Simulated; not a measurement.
## Molecular dynamics of BrF₃H₂OSi

input.yaml

```yaml
crystal:
  periodic: [false, false, false]
  atoms:
    - { symbol: Si, position_ang: [-0.479193, -0.180481, -0.506741] }
    - { symbol: Br, position_ang: [2.189828, -0.710054, -0.350326] }
    - { symbol: F, position_ang: [-0.715411, -1.749859, -0.655727] }
    - { symbol: F, position_ang: [-0.134694, 0.669775, -1.813206] }
    - { symbol: F, position_ang: [-1.971207, 0.354221, -0.171354] }
    - { symbol: H, position_ang: [1.259368, 0.165215, 0.898047] }
    - { symbol: O, position_ang: [0.152164, 0.389286, 1.029249] }
    - { symbol: H, position_ang: [-0.300855, 1.061796, 1.56996] }
basis:
  gaussian: { orbitals: def2-SVP }
hamiltonian:
  xc: b3lyp
  dispersion: d4
md:
  timestep: 0.5
  n_steps: 200
  ensemble: nve
  temperature: 300.0
  initial_velocities: maxwell_boltzmann
  seed: 5677
```

Launched with:

```bash
$ dft run input.yaml --threads 2 --pin off --max-ram 3072MiB --backend cpu --events-out ev --progress --plain --runs-dir out
```

It starts at the highest image of a converged band, a first-order saddle point between two minima.

Output, in part (step lines, the closing report, with atoms numbered from 0):

```
md step     0: t =     0.00 fs  T =   300.0 K  F+E_penalty+E_count = -88142.04892006 eV  E_kin = 0.232668 eV  conserved = -88141.81625206 eV  (25 SCF iters)
md step     1: t =     0.50 fs  T =   288.9 K  F+E_penalty+E_count = -88142.04012295 eV  E_kin = 0.224043 eV  conserved = -88141.81608016 eV  (25 SCF iters)
md step     2: t =     1.00 fs  T =   259.7 K  F+E_penalty+E_count = -88142.01669566 eV  E_kin = 0.201404 eV  conserved = -88141.81529143 eV  (25 SCF iters)
md step     3: t =     1.50 fs  T =   228.0 K  F+E_penalty+E_count = -88141.99107427 eV  E_kin = 0.176790 eV  conserved = -88141.81428427 eV  (26 SCF iters)
md step     4: t =     2.00 fs  T =   212.4 K  F+E_penalty+E_count = -88141.97849019 eV  E_kin = 0.164694 eV  conserved = -88141.81379616 eV  (25 SCF iters)
md step     5: t =     2.50 fs  T =   221.7 K  F+E_penalty+E_count = -88141.98619638 eV  E_kin = 0.171967 eV  conserved = -88141.81422935 eV  (26 SCF iters)
md step     6: t =     3.00 fs  T =   248.2 K  F+E_penalty+E_count = -88142.00773863 eV  E_kin = 0.192529 eV  conserved = -88141.81520954 eV  (26 SCF iters)
md step     7: t =     3.50 fs  T =   273.7 K  F+E_penalty+E_count = -88142.02828444 eV  E_kin = 0.212284 eV  conserved = -88141.81600008 eV  (26 SCF iters)
[... lines left out ...]
Total energy: -88142.79265458 eV, -3239.1878847251 hartree
Atom 0 at    -1.036202    -0.025865    -0.316014 Å, force    -0.337053     0.619334    -0.306289 eV/Å
Atom 1 at     2.675575    -0.833746    -0.457715 Å, force     0.709054    -0.072742     0.455928 eV/Å
Atom 2 at    -0.895584    -1.620685    -0.410958 Å, force    -0.089915     0.503685    -0.129501 eV/Å
Atom 3 at    -0.198783     0.766918    -1.463719 Å, force    -0.247619    -0.673567     0.394241 eV/Å
Atom 4 at    -2.582025     0.386397    -0.629635 Å, force     0.949180    -0.459821     0.393844 eV/Å
Atom 5 at     3.847145    -1.021128     0.403745 Å, force    -0.721664     0.102689    -0.486029 eV/Å
Atom 6 at    -0.460263     0.485629     1.136330 Å, force    -0.420512    -0.133526    -0.645673 eV/Å
Atom 7 at    -0.037606     1.344162     1.000535 Å, force     0.158530     0.113947     0.323479 eV/Å
Dipole moment:     0.400784     0.229543     0.258098 e Å
```

The steps, from the saved trajectory:

```
time (fs)  T (K)  potential energy less start (eV)  conserved less start (meV/atom)
        0    300                             0.000                             0.00
        3    248                             0.041                             0.13
        6    185                             0.091                             0.25
        9    276                             0.019                             0.01
       12    282                             0.015                             0.14
       15    323                            -0.016                             0.22
       18    429                            -0.100                            -0.01
       21    486                            -0.144                             0.04
       24    434                            -0.102                             0.24
       27    532                            -0.180                             0.01
       30    639                            -0.263                            -0.02
       33    625                            -0.250                             0.28
       36    827                            -0.409                            -0.05
       39    800                            -0.388                             0.04
       42    824                            -0.405                             0.19
       45    868                            -0.440                             0.08
       48    972                            -0.522                            -0.09
       51    796                            -0.382                             0.28
       54    910                            -0.473                             0.02
       57    873                            -0.445                             0.02
       60    868                            -0.439                             0.18
       63    925                            -0.483                             0.16
       66   1077                            -0.603                            -0.04
       69   1045                            -0.576                             0.18
       72   1059                            -0.587                             0.23
       75   1129                            -0.643                             0.04
       78   1123                            -0.637                             0.14
       81   1176                            -0.677                             0.26
       84   1199                            -0.696                             0.17
       87   1298                            -0.775                            -0.02
       90   1180                            -0.680                             0.26
       93   1244                            -0.731                             0.14
       96   1242                            -0.730                             0.03
       99   1244                            -0.732                             0.06
```

All steps were run. The conserved energy stayed within 0.36 meV per atom of its start (net change -0.053 meV per atom), so the integration is sound. The kinetic energy rose, since the run started high on the potential surface and went downhill. It ends in pieces (BrH + F3HOSi), so much of that is their flight and rotation, not heat. A run of 0.1 ps of so small a system gives no equilibrium averages. The orbitals stay closed-shell, which can raise the energy where a bond breaks towards radicals; this wasn't checked here.

Between its relaxed ends the band would form Si1–O7, Br2–H6 and break Si1–Br2, H6–O7. These pairs go: Si1–O7 1.76 → 1.64 Å, Br2–H6 1.79 → 1.47 Å, Si1–Br2 2.73 → 3.80 Å, H6–O7 1.14 → 4.62 Å. In the last frame they stand as after the step (other bonds may differ from the relaxed reactants and products). It ends as BrH + F3HOSi. Pairs count as bonded within 1.25 times the sum of covalent radii (0.12 Å more for H–H).

Last frame:

```xyz
8
Properties=species:S:1:pos:R:3
Si -1.036 -0.026 -0.316
Br 2.676 -0.834 -0.458
F -0.896 -1.621 -0.411
F -0.199 0.767 -1.464
F -2.582 0.386 -0.630
H 3.847 -1.021 0.404
O -0.460 0.486 1.136
H -0.038 1.344 1.000
```

Run time: 5.7 min on 2 threads of INTEL(R) XEON(R) PLATINUM 8581C CPU @ 2.30GHz (Emerald Rapids) (shared host), peak memory 0.32 GiB.
